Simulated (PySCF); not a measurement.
CH₃ClF₂Si. Atoms are numbered in the order given.

```xyz
8

C      1.5131     1.2629     0.0000
Si    -0.0721     0.3236     0.0000
F     -0.9647     0.6955     1.2908
F     -0.9647     0.6955    -1.2908
Cl     0.2215    -1.7059     0.0000
H      2.1069     1.0135     0.8926
H      2.1069     1.0135    -0.8926
H      1.3166     2.3465     0.0000
```
Charge 0, spin multiplicity 1.

Geometry optimised at B3LYP-D3(BJ)/def2-SVP.

All values below come from M06-2X/def2-TZVP (PySCF).

Atomic charges (e):

| atom | IAO | meta-Löwdin |
|---|---|---|
| C1 | -0.78 | -0.64 |
| Si2 | 1.65 | 1.49 |
| F3 | ? | -0.50 |
| F4 | ? | -0.50 |
| Cl5 | ? | -0.29 |
| H6 | ? | 0.15 |
| H7 | ? | 0.15 |
| H8 | ? | 0.15 |

Problem. What belongs in the gaps? (The exact figures need the calculation; the answer reports its results.)

Solution. 
- F3, IAO: -0.54
- F4, IAO: -0.54
- Cl5, IAO: -0.32
- H6, IAO: 0.18
- H7, IAO: 0.18
- H8, IAO: 0.18

Problem. Give the Mayer and Wiberg (Löwdin basis) orders of the bonds. (The exact figures need the calculation; the answer reports its results.)

Solution. 
```
bond     Mayer  Wiberg
-------  -----  ------
C1–Si2    1.06    1.23
Si2–F3    1.09    1.69
Si2–F4    1.09    1.69
Si2–Cl5   1.21    1.83
C1–H6     0.93    0.89
C1–H7     0.93    0.89
C1–H8     0.93    0.89
```
